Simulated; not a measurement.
## Molecular dynamics of CH₈B₂FNOSi

Input file:

```yaml
crystal:
  periodic: [false, false, false]
  atoms:
    - { symbol: B, position_ang: [-0.901559, -1.889063, 0.386304] }
    - { symbol: C, position_ang: [0.318605, -1.591842, -0.53087] }
    - { symbol: B, position_ang: [-0.177446, -0.449319, -1.531521] }
    - { symbol: F, position_ang: [-0.554127, -0.821121, -2.813577] }
    - { symbol: O, position_ang: [-0.271794, 0.872224, -1.216831] }
    - { symbol: Si, position_ang: [-0.040558, 2.012336, 0.100421] }
    - { symbol: "N", position_ang: [0.912309, 1.447371, 1.463896] }
    - { symbol: H, position_ang: [-1.678015, -2.779958, 0.143418] }
    - { symbol: H, position_ang: [-1.135347, -1.178864, 1.340324] }
    - { symbol: H, position_ang: [0.643785, -2.459554, -1.128186] }
    - { symbol: H, position_ang: [1.15779, -1.154892, 0.043815] }
    - { symbol: H, position_ang: [0.702596, 3.159215, -0.526728] }
    - { symbol: H, position_ang: [-1.434698, 2.329074, 0.570231] }
    - { symbol: H, position_ang: [0.517129, 0.882829, 2.211475] }
    - { symbol: H, position_ang: [1.919531, 1.570863, 1.517229] }
basis:
  gaussian: { orbitals: "6-31G" }
hamiltonian:
  xc: pbe
md:
  timestep: 0.5
  n_steps: 250
  ensemble: nvt_langevin
  temperature: 500.0
  initial_velocities: maxwell_boltzmann
  seed: 807873
  friction: 0.02
scf:
  lower_state_search: "off"
```

Command:

```bash
$ dft run input.yaml --threads 2 --pin off --max-ram 3072MiB --backend cpu --events-out ev --progress --plain --runs-dir out
```

It starts from a relaxed structure.

Output, in part (one step line in 5, the closing report, with atoms numbered from 0):

```
md step     0: t =     0.00 fs  T =   466.7 K  F+E_penalty+E_count = -16637.44709319 eV  E_kin = 0.904820 eV  (18 SCF iters)
md step     5: t =     2.50 fs  T =   349.8 K  F+E_penalty+E_count = -16637.25354804 eV  E_kin = 0.678186 eV  (22 SCF iters)
md step    10: t =     5.00 fs  T =   319.9 K  F+E_penalty+E_count = -16637.18869170 eV  E_kin = 0.620234 eV  (22 SCF iters)
md step    15: t =     7.50 fs  T =   281.9 K  F+E_penalty+E_count = -16637.00486904 eV  E_kin = 0.546503 eV  (21 SCF iters)
md step    20: t =    10.00 fs  T =   325.3 K  F+E_penalty+E_count = -16636.98127803 eV  E_kin = 0.630757 eV  (21 SCF iters)
md step    25: t =    12.50 fs  T =   358.5 K  F+E_penalty+E_count = -16637.03262159 eV  E_kin = 0.695033 eV  (21 SCF iters)
md step    30: t =    15.00 fs  T =   354.1 K  F+E_penalty+E_count = -16637.03320140 eV  E_kin = 0.686560 eV  (21 SCF iters)
md step    35: t =    17.50 fs  T =   319.1 K  F+E_penalty+E_count = -16636.92911100 eV  E_kin = 0.618676 eV  (22 SCF iters)
md step    40: t =    20.00 fs  T =   389.9 K  F+E_penalty+E_count = -16636.98363136 eV  E_kin = 0.756036 eV  (22 SCF iters)
md step    45: t =    22.50 fs  T =   316.5 K  F+E_penalty+E_count = -16636.86282114 eV  E_kin = 0.613574 eV  (22 SCF iters)
md step    50: t =    25.00 fs  T =   364.7 K  F+E_penalty+E_count = -16636.91519494 eV  E_kin = 0.707111 eV  (22 SCF iters)
md step    55: t =    27.50 fs  T =   367.9 K  F+E_penalty+E_count = -16637.02346076 eV  E_kin = 0.713320 eV  (21 SCF iters)
md step    60: t =    30.00 fs  T =   290.3 K  F+E_penalty+E_count = -16636.90890327 eV  E_kin = 0.562954 eV  (20 SCF iters)
md step    65: t =    32.50 fs  T =   420.2 K  F+E_penalty+E_count = -16637.01973563 eV  E_kin = 0.814662 eV  (21 SCF iters)
md step    70: t =    35.00 fs  T =   352.8 K  F+E_penalty+E_count = -16636.89362636 eV  E_kin = 0.684092 eV  (20 SCF iters)
md step    75: t =    37.50 fs  T =   376.0 K  F+E_penalty+E_count = -16636.82843526 eV  E_kin = 0.728932 eV  (21 SCF iters)
md step    80: t =    40.00 fs  T =   423.8 K  F+E_penalty+E_count = -16636.90536443 eV  E_kin = 0.821697 eV  (22 SCF iters)
md step    85: t =    42.50 fs  T =   304.4 K  F+E_penalty+E_count = -16636.71747092 eV  E_kin = 0.590111 eV  (22 SCF iters)
md step    90: t =    45.00 fs  T =   455.8 K  F+E_penalty+E_count = -16636.98338006 eV  E_kin = 0.883690 eV  (20 SCF iters)
md step    95: t =    47.50 fs  T =   388.2 K  F+E_penalty+E_count = -16636.91621019 eV  E_kin = 0.752602 eV  (21 SCF iters)
md step   100: t =    50.00 fs  T =   329.8 K  F+E_penalty+E_count = -16636.83664437 eV  E_kin = 0.639367 eV  (22 SCF iters)
md step   105: t =    52.50 fs  T =   257.8 K  F+E_penalty+E_count = -16636.82695015 eV  E_kin = 0.499755 eV  (22 SCF iters)
md step   110: t =    55.00 fs  T =   243.6 K  F+E_penalty+E_count = -16636.69872101 eV  E_kin = 0.472261 eV  (22 SCF iters)
md step   115: t =    57.50 fs  T =   349.3 K  F+E_penalty+E_count = -16636.81388588 eV  E_kin = 0.677278 eV  (21 SCF iters)
md step   120: t =    60.00 fs  T =   413.4 K  F+E_penalty+E_count = -16636.96718793 eV  E_kin = 0.801478 eV  (21 SCF iters)
md step   125: t =    62.50 fs  T =   341.4 K  F+E_penalty+E_count = -16636.87170384 eV  E_kin = 0.661945 eV  (21 SCF iters)
md step   130: t =    65.00 fs  T =   413.9 K  F+E_penalty+E_count = -16636.86280377 eV  E_kin = 0.802438 eV  (21 SCF iters)
md step   135: t =    67.50 fs  T =   375.2 K  F+E_penalty+E_count = -16636.80672920 eV  E_kin = 0.727566 eV  (21 SCF iters)
md step   140: t =    70.00 fs  T =   331.4 K  F+E_penalty+E_count = -16636.76868105 eV  E_kin = 0.642491 eV  (21 SCF iters)
md step   145: t =    72.50 fs  T =   463.8 K  F+E_penalty+E_count = -16636.94135604 eV  E_kin = 0.899170 eV  (22 SCF iters)
md step   150: t =    75.00 fs  T =   452.4 K  F+E_penalty+E_count = -16637.00253049 eV  E_kin = 0.877090 eV  (21 SCF iters)
md step   155: t =    77.50 fs  T =   424.6 K  F+E_penalty+E_count = -16636.88263104 eV  E_kin = 0.823239 eV  (20 SCF iters)
md step   160: t =    80.00 fs  T =   463.2 K  F+E_penalty+E_count = -16636.91480174 eV  E_kin = 0.898132 eV  (22 SCF iters)
md step   165: t =    82.50 fs  T =   427.0 K  F+E_penalty+E_count = -16636.78349434 eV  E_kin = 0.827939 eV  (22 SCF iters)
md step   170: t =    85.00 fs  T =   384.1 K  F+E_penalty+E_count = -16636.77863250 eV  E_kin = 0.744682 eV  (21 SCF iters)
md step   175: t =    87.50 fs  T =   497.8 K  F+E_penalty+E_count = -16636.94694877 eV  E_kin = 0.965191 eV  (22 SCF iters)
md step   180: t =    90.00 fs  T =   455.5 K  F+E_penalty+E_count = -16636.85358013 eV  E_kin = 0.883248 eV  (22 SCF iters)
md step   185: t =    92.50 fs  T =   488.0 K  F+E_penalty+E_count = -16636.84066719 eV  E_kin = 0.946278 eV  (22 SCF iters)
md step   190: t =    95.00 fs  T =   461.6 K  F+E_penalty+E_count = -16636.80052902 eV  E_kin = 0.894915 eV  (22 SCF iters)
md step   195: t =    97.50 fs  T =   479.5 K  F+E_penalty+E_count = -16636.76726125 eV  E_kin = 0.929756 eV  (22 SCF iters)
md step   200: t =   100.00 fs  T =   567.2 K  F+E_penalty+E_count = -16636.96732401 eV  E_kin = 1.099748 eV  (20 SCF iters)
md step   205: t =   102.50 fs  T =   549.2 K  F+E_penalty+E_count = -16636.95380499 eV  E_kin = 1.064790 eV  (22 SCF iters)
md step   210: t =   105.00 fs  T =   492.3 K  F+E_penalty+E_count = -16636.81203621 eV  E_kin = 0.954504 eV  (22 SCF iters)
md step   215: t =   107.50 fs  T =   490.8 K  F+E_penalty+E_count = -16636.73026264 eV  E_kin = 0.951524 eV  (22 SCF iters)
md step   220: t =   110.00 fs  T =   502.3 K  F+E_penalty+E_count = -16636.76654995 eV  E_kin = 0.973982 eV  (22 SCF iters)
md step   225: t =   112.50 fs  T =   582.8 K  F+E_penalty+E_count = -16636.99196798 eV  E_kin = 1.130025 eV  (21 SCF iters)
md step   230: t =   115.00 fs  T =   469.3 K  F+E_penalty+E_count = -16636.84995840 eV  E_kin = 0.909989 eV  (20 SCF iters)
md step   235: t =   117.50 fs  T =   408.0 K  F+E_penalty+E_count = -16636.67507716 eV  E_kin = 0.791136 eV  (22 SCF iters)
md step   240: t =   120.00 fs  T =   540.4 K  F+E_penalty+E_count = -16636.81416701 eV  E_kin = 1.047770 eV  (22 SCF iters)
md step   245: t =   122.50 fs  T =   516.1 K  F+E_penalty+E_count = -16636.83070826 eV  E_kin = 1.000645 eV  (22 SCF iters)
md step   250: t =   125.00 fs  T =   521.1 K  F+E_penalty+E_count = -16636.74654608 eV  E_kin = 1.010348 eV  (21 SCF iters)
Total energy: -16636.74658388 eV, -611.3891601659 hartree
Atom 0 at    -0.770010    -1.670566     0.550358 Å, force    -0.202352     0.317559     0.309313 eV/Å
Atom 1 at     0.447030    -1.453247    -0.387450 Å, force    -0.071702    -0.546351    -1.008599 eV/Å
Atom 2 at    -0.086180    -0.595749    -1.612896 Å, force    -1.254467     2.407755     0.945727 eV/Å
Atom 3 at    -0.445421    -1.249438    -2.800524 Å, force     0.324445     0.913207     0.629072 eV/Å
Atom 4 at    -0.395653     0.818331    -1.385019 Å, force     0.443702    -2.626356    -1.272582 eV/Å
Atom 5 at    -0.332997     2.010480    -0.104635 Å, force    -0.040676    -0.953601     1.542756 eV/Å
Atom 6 at     0.966865     1.711753     1.113578 Å, force    -1.378348    -0.422907    -1.152175 eV/Å
Atom 7 at    -1.315249    -2.793552     0.653800 Å, force     0.211213     1.101724     0.051584 eV/Å
Atom 8 at    -1.097045    -0.601397     1.115872 Å, force    -0.243967    -1.086446     0.063728 eV/Å
Atom 9 at     0.778374    -2.382676    -0.865102 Å, force     0.601243    -0.283697     0.346096 eV/Å
Atom 10 at     1.239575    -0.848643     0.088929 Å, force     0.095122    -0.114582    -0.036926 eV/Å
Atom 11 at    -0.217552     3.306382    -0.761551 Å, force     0.479051     0.797308    -0.370145 eV/Å
Atom 12 at    -1.639798     2.037430     0.685262 Å, force     0.013787    -0.327018    -0.401365 eV/Å
Atom 13 at     1.022754     0.826522     1.613308 Å, force    -0.006614     0.302186     0.164483 eV/Å
Atom 14 at     1.707829     2.360863     1.230169 Å, force     1.029564     0.521220     0.189031 eV/Å
Dipole moment:     0.472616     0.185997     0.479301 e Å
```

The run went to its last step. A run of 0.12 ps of so small a system gives no equilibrium averages. Limits of this set-up: no polarisation functions.

The same pairs are bonded in the first frame and the last. Pairs count as bonded within 1.25 times the sum of covalent radii (0.12 Å more for H–H).

Last frame:

```xyz
15
Properties=species:S:1:pos:R:3
B -0.770 -1.671 0.550
C 0.447 -1.453 -0.387
B -0.086 -0.596 -1.613
F -0.445 -1.249 -2.800
O -0.396 0.818 -1.385
Si -0.333 2.010 -0.105
N 0.967 1.712 1.114
H -1.315 -2.794 0.654
H -1.097 -0.601 1.116
H 0.778 -2.383 -0.865
H 1.240 -0.849 0.089
H -0.218 3.306 -0.762
H -1.640 2.037 0.685
H 1.023 0.827 1.613
H 1.708 2.361 1.230
```

Run time: 16 min on 2 threads of Arm Neoverse N1, with other jobs on the host, peak memory 0.14 GiB.
